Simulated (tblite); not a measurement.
Parent: `[Cl:1][Si@@H:2]1[CH2:3][O:4][CH2:5][CH2:6][O:7]1` with Cl1–Si2–C3–O4 -98°, Si2–C3–O4–C5 -53°, C3–O4–C5–C6 77°, O4–C5–C6–O7 -61°, C3H7ClO2Si.

Computed geometry: GFN2-xTB, gas phase. One conformer each, not checked by frequencies here.

| coordinate of the parent | value |
| --- | --- |
| Cl1–Si2 | 2.006 Å |
| Si2–C3 | 1.915 Å |
| C3–O4 | 1.427 Å |
| O4–C5 | 1.402 Å |
| C5–C6 | 1.528 Å |
| C6–O7 | 1.406 Å |
| Si2–O7 | 1.622 Å |
| Cl1–Si2–C3 | 111.6° |
| Cl1–Si2–O7 | 109.9° |
| C3–Si2–O7 | 105.8° |
| Si2–C3–O4 | 109.4° |
| C3–O4–C5 | 113.4° |
| O4–C5–C6 | 112.2° |
| C5–C6–O7 | 111.5° |
| Si2–O7–C6 | 125.3° |

Problem. How does the shared frame change in `[SiH3:1][CH2:2][C@@H:3]1[CH2:4][O:5][CH2:6][Si@H:7]([Cl:8])[O:9]1` with Si1–C2–C3–C4 156°, C2–C3–C4–O5 179°, C3–C4–O5–C6 75°, C4–O5–C6–Si7 -58°, O5–C6–Si7–Cl8 149°, C4H11ClO2Si2? Atoms pair as Cl1 = Cl8, Si2 = Si7, C3 = C6, O4 = O5, C5 = C4, C6 = C3, O7 = O9 (parent first).

Solution. 
```csv
parent,relative,value in the relative,change
Cl1–Si2,Cl8–Si7,1.998 Å,-0.008
Si2–C3,Si7–C6,1.911 Å,-0.004
C3–O4,C6–O5,1.427 Å,0.000
O4–C5,O5–C4,1.403 Å,+0.001
C5–C6,C4–C3,1.529 Å,+0.001
C6–O7,C3–O9,1.419 Å,+0.013
Si2–O7,Si7–O9,1.621 Å,-0.001
Cl1–Si2–C3,Cl8–Si7–C6,114.3°,+2.7
Cl1–Si2–O7,Cl8–Si7–O9,104.7°,-5.2
C3–Si2–O7,C6–Si7–O9,104.5°,-1.3
Si2–C3–O4,Si7–C6–O5,107.7°,-1.7
C3–O4–C5,C6–O5–C4,113.2°,-0.2
O4–C5–C6,O5–C4–C3,113.5°,+1.3
C5–C6–O7,C4–C3–O9,110.1°,-1.4
Si2–O7–C6,Si7–O9–C3,122.8°,-2.5
```

Of the parent's bonds, C6–O7 changes most (+0.013 Å). Bonds of the relative outside the shared frame: Si1–C2 1.910, C2–C3 1.516 Å. Point group C1 → C1.

Problem. How does the shared frame change in `[O:1]=[CH:2][O:3][C@@H:4]1[CH2:5][O:6][CH2:7][Si@H:8]([Cl:9])[O:10]1` with O1–C2–O3–C4 4°, C2–O3–C4–C5 -156°, O3–C4–C5–O6 179°, C4–C5–O6–C7 73°, C5–O6–C7–Si8 -58°, O6–C7–Si8–Cl9 148°, C4H7ClO4Si? Atoms pair as Cl1 = Cl9, Si2 = Si8, C3 = C7, O4 = O6, C5 = C5, C6 = C4, O7 = O10 (parent first).

Solution. 
```
    parent     relative  value in the relative  change
   Cl1–Si2      Cl9–Si8                1.987 Å  -0.019
    Si2–C3       Si8–C7                1.914 Å  -0.001
     C3–O4        C7–O6                1.431 Å  +0.004
     O4–C5        O6–C5                1.397 Å  -0.005
     C5–C6        C5–C4                1.531 Å  +0.003
     C6–O7       C4–O10                1.385 Å  -0.021
    Si2–O7      Si8–O10                1.630 Å  +0.008
Cl1–Si2–C3   Cl9–Si8–C7                 114.4°    +2.8
Cl1–Si2–O7  Cl9–Si8–O10                 103.9°    -6.0
 C3–Si2–O7   C7–Si8–O10                 103.5°    -2.3
 Si2–C3–O4    Si8–C7–O6                 107.9°    -1.5
  C3–O4–C5     C7–O6–C5                 113.7°    +0.3
  O4–C5–C6     O6–C5–C4                 112.0°    -0.2
  C5–C6–O7    C5–C4–O10                 111.2°    -0.3
 Si2–O7–C6   Si8–O10–C4                 122.4°    -2.9
```

Of the parent's bonds, C6–O7 changes most (-0.021 Å). Bonds of the relative outside the shared frame: O1=C2 1.190, C2–O3 1.334, O3–C4 1.414 Å. Point group C1 → C1.

Cost: 3 timed runs behind this (GFN2-xTB geometry optimisation; inputs of 14 to 20 atoms) took 0.49 to 1.6 s of wall time each, on one thread of Intel Xeon 6975P-C. The hosts were shared with other jobs, which can slow a run.
